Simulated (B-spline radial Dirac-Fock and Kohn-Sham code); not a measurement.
## Binding energies of Bk³⁺

System: Bk³⁺, [Rn] 5f8, inside a Watson sphere of charge -3 and radius 2.7 Å (a model of the Madelung potential; inside it an electron's potential energy is raised by 16.0 eV); nuclear rms radius 5.8153 fm (A = 247).

Method: relaxed Dirac-Fock hole states (ΔSCF) with Breit and QED corrections and a finite nucleus. Computed with an atomic code on a B-spline grid. No correlation. Energies are counted from the vacuum level.

All terms are in eV, carry their sign (relaxation lowers the binding energy) and add up to the binding energy; ⟨r⟩ is the mean radius of the orbital in the initial state.

```
subshell  −ε (Koopmans)  relaxation    Breit  self-energy  vacuum polarisation  binding energy  ⟨r⟩ (bohr)
      1s       132567.7     -110.34  -578.39      -424.89               115.01        131569.1       0.013
      2s        25479.6      -66.35   -73.83       -72.12                19.00         25286.3       0.052
   2p1/2        24590.9      -72.58  -122.32        -8.31                 2.72         24390.4       0.042
   2p3/2        19589.4      -65.38   -62.40        -6.72                -0.54         19454.4       0.053
      3s         6639.8      -38.27   -14.94       -16.97                 4.49          6574.1       0.136
   3p1/2         6234.5      -40.02   -25.13        -2.41                 0.71          6167.7       0.127
   3p3/2         5055.2      -36.03   -11.96        -1.83                -0.17          5005.2       0.147
   3d3/2         4425.3      -39.96   -10.86         1.02                -0.19          4375.3       0.126
   3d5/2         4195.2      -38.69    -7.19         0.44                -0.18          4149.6       0.132
      4s         1800.6      -18.59    -3.54        -4.61                 1.23          1775.1       0.293
   4p1/2         1613.6      -18.82    -6.07        -0.57                 0.19          1588.4       0.291
   4p3/2         1294.2      -16.71    -2.46        -0.42                -0.06          1274.6       0.328
   4d3/2          998.3      -17.12    -1.90         0.31                -0.06           979.6       0.322
   4d5/2          940.4      -16.52    -0.99         0.16                -0.06           923.0       0.333
   4f5/2          550.2      -17.61    -0.12         0.28                -0.05           532.7       0.318
   4f7/2          534.7      -17.28     0.29         0.22                -0.04           517.8       0.324
      5s          434.5       -7.88    -0.82        -1.19                 0.32           424.9       0.606
   5p1/2          356.7       -7.55    -1.37        -0.12                 0.04           347.7       0.627
   5p3/2          277.0       -6.35    -0.46        -0.08                -0.02           270.1       0.703
   5d3/2          160.0       -5.49    -0.25         0.09                -0.02           154.4       0.776
   5d5/2          147.8       -5.14    -0.06         0.05                -0.02           142.7       0.804
      5f          22.82       -2.71     0.11         0.04                -0.01           20.25       1.160
      6s          77.24       -1.48    -0.16        -0.25                 0.07           75.42       1.337
   6p1/2          51.55       -1.25    -0.23        -0.02                 0.01           50.06       1.465
   6p3/2          37.26       -0.80    -0.06        -0.01                 0.00           36.39       1.691
```

For the deepest level, K (1s), the Breit terms make up -0.440 % of the binding energy, QED -0.236 % and orbital relaxation -0.084 %.

Spin-orbit splittings: 2p 4936.0 eV, 3p 1162.5 eV, 3d 225.7 eV, 4p 313.8 eV, 4d 56.60 eV, 4f 14.89 eV, 5p 77.66 eV, 5d 11.73 eV.
